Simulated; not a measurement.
Reactions of CH$_{7}$ClGeSi (`[CH3][GeH]([SiH3])[Cl]`).

Isolated molecules relaxed with PBE0-D4/def2-TZVP; ΔE leaves out vibrations. CCSD(T)/CBS adds triple-zeta CCSD(T) − MP2 to the extrapolated MP2 energy (def2 sets, frozen cores). This one scheme is used for every species. Double bonds are as drawn, so ΔE can hold a change between cis and trans. DFT in def2-TZVPP. B3LYP here is the variant with VWN-RPA as its local correlation; programs differ in this. def2 core potentials past Kr. For Ge, In, Se, Sn, Te outer-core shells are correlated without core-valence functions, which leaves a few kJ/mol of doubt a bond. Scalar relativity is left out up to krypton. Each species was taken in one conformer, which may not be the lowest.

| reaction | CCSD(T)/CBS(def2) (eV) |
| --- | --- |
| `[CH3][GeH]([SiH3])[Cl]` + `C[O][SnH]([OH])[Cl]` → `C[O][SnH]([Cl])[O][SiH3]` + `[CH3][GeH2][Cl]` | -0.93 |
| `[CH3][GeH]([SiH3])[Cl]` + `CO[Si](F)(S)Cl` → `CO[Si](F)(Cl)SC` + `[SiH3][GeH2][Cl]` | ? |
| `[CH3][GeH]([SiH3])[Cl]` + H₂Se → `[CH3][GeH]([Cl])[SeH]` + SiH₄ | -0.52 |
| `[CH3][GeH]([SiH3])[Cl]` + `NBF` → `FBN[SiH3]` + `[CH3][GeH2][Cl]` | -0.26 |
| `[CH3][GeH]([SiH3])[Cl]` + `[CH3][InH2]` → `[SiH3][CH2][InH2]` + `[CH3][GeH2][Cl]` | ? |
| `[CH3][GeH]([SiH3])[Cl]` + `[SiH3]N[SiH2]Cl` → `CN([SiH3])[SiH2]Cl` + `[SiH3][GeH2][Cl]` | ? |
| `[CH3][GeH]([SiH3])[Cl]` + `N[SiH](N)Cl` → `N[SiH](Cl)N[SiH3]` + `[CH3][GeH2][Cl]` | -0.38 |
| `[CH3][GeH]([SiH3])[Cl]` + `OCS` → `[SiH3]OCS` + `[CH3][GeH2][Cl]` | -0.73 |
| `[CH3][GeH]([SiH3])[Cl]` + `CO/C(C)=C\F` → `C[O][GeH]([CH3])[SiH3]` + `C/C(Cl)=C/F` | 0.55 |
| `[CH3][GeH]([SiH3])[Cl]` + `[CH3][AlH][TeH]` → `[CH3][AlH][Te][SiH3]` + `[CH3][GeH2][Cl]` | -0.49 |

Question: Fill in the missing values. (Best estimate.)

Answer: Computed: `[CH3][GeH]([SiH3])[Cl]` + `CO[Si](F)(S)Cl` → `CO[Si](F)(Cl)SC` + `[SiH3][GeH2][Cl]`: +0.55 eV; `[CH3][GeH]([SiH3])[Cl]` + `[CH3][InH2]` → `[SiH3][CH2][InH2]` + `[CH3][GeH2][Cl]`: +0.05 eV; `[CH3][GeH]([SiH3])[Cl]` + `[SiH3]N[SiH2]Cl` → `CN([SiH3])[SiH2]Cl` + `[SiH3][GeH2][Cl]`: +0.82 eV.

Largest T1 diagnostic: 0.013, for `C[O][SnH]([OH])[Cl]`.

Wall-clock times of runs on species here (3 to 15 atoms): PBE0-D4/def2-TZVPP single point (25 runs), 0.45 to 13 s each on 2 to 4 threads, plus one NVIDIA H100 GPU for 3 of the runs; PBE0-D4/def2-TZVP vibrational analysis (17 runs), 4.5 s to 4.6 min each on 2 to 4 threads, plus one NVIDIA H100 GPU for one of the runs. They ran on various AMD EPYC, Arm Neoverse and Intel Xeon processors (where recorded). Some hosts and some GPUs were shared, and the program was a development build.
